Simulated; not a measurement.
Reactions of BBrFH, SMILES `FBBr`.

Program: an electronic-structure code. Geometries: PBE0-D4/def2-TZVP. ΔE: electronic, gas phase. CCSD(T)/CBS adds triple-zeta CCSD(T) − MP2 to the extrapolated MP2 energy (def2 sets, frozen cores). This one scheme is used for every species, atoms too. DFT in def2-TZVPP. B3LYP here is the variant with VWN-RPA as its local correlation; programs differ in this. No spin–orbit coupling; open shells (•) take unrestricted orbitals. Spin–orbit coupling would lower the free atoms: a little for B, F; clearly for Br. Bonds to Br, Ge, Se are less sure, by a few kJ/mol each and by 10 to 20 or more in all where they break to atoms, as the def2 sets lack core-valence functions. Scalar relativity is left out up to krypton. Each species was taken in one conformer, which may not be the lowest.

```json
{"reaction": "`FBBr` + `C=N[CH](F)[GeH3]` → `C=NBF` + `F[CH]([GeH3])Br`", "B3LYP-D4 (kJ/mol)": "3", "ωB97X-V (kJ/mol)": "13", "HF/CBS(def2) (kJ/mol)": "15"}
{"reaction": "`FBBr` → `[BH]Br`• + F•", "B3LYP-D4 (kJ/mol)": "701", "ωB97X-V (kJ/mol)": "711", "HF/CBS(def2) (kJ/mol)": "540"}
{"reaction": "`FBBr` + `C#C[SeH]` → `C#C[Se]BF` + HBr", "B3LYP-D4 (kJ/mol)": "13", "ωB97X-V (kJ/mol)": "15", "HF/CBS(def2) (kJ/mol)": "22"}
{"reaction": "`FBBr` + `CCO` → `OCCBF` + HBr", "B3LYP-D4 (kJ/mol)": "75", "ωB97X-V (kJ/mol)": "72", "HF/CBS(def2) (kJ/mol)": "79"}
{"reaction": "`FBBr` + `CNC` → `CN(C)BF` + HBr", "B3LYP-D4 (kJ/mol)": "-67", "ωB97X-V (kJ/mol)": "-64", "HF/CBS(def2) (kJ/mol)": "-59"}
{"reaction": "`FBBr` + `Cl[SiH2]Br` → `Cl[SiH2]BBr` + `FBr`", "B3LYP-D4 (kJ/mol)": "481", "ωB97X-V (kJ/mol)": "485", "HF/CBS(def2) (kJ/mol)": "521"}
{"reaction": "`FBBr` + `C[Si](C)(C)O` → `C[Si](C)(C)OBF` + HBr", "B3LYP-D4 (kJ/mol)": "-79", "ωB97X-V (kJ/mol)": "-76", "HF/CBS(def2) (kJ/mol)": "-85"}
{"reaction": "`FBBr` + CH₃NH₂ → `CNBF` + HBr", "B3LYP-D4 (kJ/mol)": "-63", "ωB97X-V (kJ/mol)": "-60", "HF/CBS(def2) (kJ/mol)": "-60"}
{"reaction": "`FBBr` → B• + Br• + F• + H•", "B3LYP-D4 (kJ/mol)": "1438", "ωB97X-V (kJ/mol)": "1440", "HF/CBS(def2) (kJ/mol)": "1114"}
{"reaction": "`FBBr` + NH₃ → `NBBr` + H–F", "B3LYP-D4 (kJ/mol)": "5", "ωB97X-V (kJ/mol)": "5", "HF/CBS(def2) (kJ/mol)": "16"}
```

Problem. Give the CCSD(T)/CBS values in the same order. (Estimate.)

Solution. The program gave: 14, 715, 13, 76, -64, 497, -73, -57, 1444, 0 kJ/mol.

Largest T1 diagnostic: 0.014, for `C=NBF`.

Wall times of runs on species here (2 to 17 atoms): PBE0-D4/def2-TZVPP single point (22 runs), 0.15 to 9 s each on 2 to 4 threads, plus one NVIDIA H100 GPU for one of the runs; wB97X-V/def2-TZVPP single point (22 runs), 0.4 to 19 s each on 2 to 4 threads, plus one NVIDIA H100 GPU for one of the runs; PBE0-D4/def2-TZVP relaxation (22 runs), 0.76 to 87 s each on 2 to 4 threads, plus one NVIDIA H100 GPU for 2 of the runs; PBE0-D4/def2-TZVP vibrational analysis (18 runs), 1.2 s to 2.8 min each on 2 to 4 threads, plus one NVIDIA H100 GPU for one of the runs. They ran on various AMD EPYC, Arm Neoverse and Intel Xeon processors (where recorded). Some hosts and some GPUs were shared, and the program was a development build.
